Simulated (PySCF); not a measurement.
Isomers of C6H10N2S.

All values: PBE0/pcSseg-1 (PySCF) at GFN2-xTB geometries, gas phase, one conformer each.

(1) Rank by the highest Hirshfeld charge on any atom, lowest value first.
A. `c1nnsc1C(C)(C)C`
B. `CC(C)(C)c1csnn1`
C. `CC(C)(C)c1cnsn1`
D. `[CH3:1][NH:2][c:3]1[cH:4][cH:5][s:6][c:7]1[NH:8][CH3:9]` with C1–N2–C3–C4 -52°, S6–C7–N8–C9 -9°
E. `CC(C)(C)c1nncs1`

(2) Rank by dipole moment, lowest first.
A. `s1nncc1C(C)(C)C`
B. `C(C)(C)(C)c1nsnc1`
C. `CC(C)(C)c1nncs1`
D. `CC(C)(C)c1csnn1`

(3) Rank by HOMO energy, lowest first.
A. `CC(C)(C)c1csnn1`
B. `[CH3:1][NH:2][c:3]1[cH:4][cH:5][s:6][c:7]1[NH:8][CH3:9]` with C1–N2–C3–C4 -52°, S6–C7–N8–C9 -9°
C. `CC(C)(C)c1nncs1`
D. `CC(C)(C)c1cnsn1`

Results:

(1) E (+0.106 e), D (+0.117 e), B (+0.165 e), A (+0.176 e), C (+0.233 e).

(2) B (2.08 D), C (3.16 D), D (3.43 D), A (4.59 D).

(3) D (-7.67 eV), C (-7.50 eV), A (-7.37 eV), B (-5.06 eV).

All values together:

```tsv
SMILES	μ (D)	HOMO (eV)	LUMO (eV)	lowest IAO charge (e)	highest IAO charge (e)	lowest Hirshfeld charge (e)	highest Hirshfeld charge (e)
CC(C)(C)c1csnn1	3.43	-7.37	-1.41	-0.418 (C)	+0.468 (S)	-0.124 (N)	+0.165 (S)
CC(C)(C)c1cnsn1	2.08	-7.67	-1.32	-0.467 (N)	+0.669 (S)	-0.195 (N)	+0.233 (S)
CC(C)(C)c1nncs1	3.16	-7.50	-1.06	-0.413 (C)	+0.235 (S)	-0.132 (N)	+0.106 (S)
CC(C)(C)c1cnns1	4.59	-7.26	-1.36	-0.416 (C)	+0.441 (S)	-0.128 (N)	+0.176 (S)
CNc1ccsc1NC	2.22	-5.06	0.19	-0.370 (N)	+0.275 (S)	-0.149 (N)	+0.117 (H)
```

Conformers: `[CH3:1][NH:2][c:3]1[cH:4][cH:5][s:6][c:7]1[NH:8][CH3:9]` with C1–N2–C3–C4 -52°, S6–C7–N8–C9 -9°.

Cost: 5 timed runs behind this (PBE0/pcSseg-1 NMR shielding; inputs of 19 atoms) needed 36 s to 1.9 min of wall time each (median 47 s), on one thread of Arm Neoverse V1 or Arm Neoverse V2 (where recorded). Some hosts were shared with other jobs.
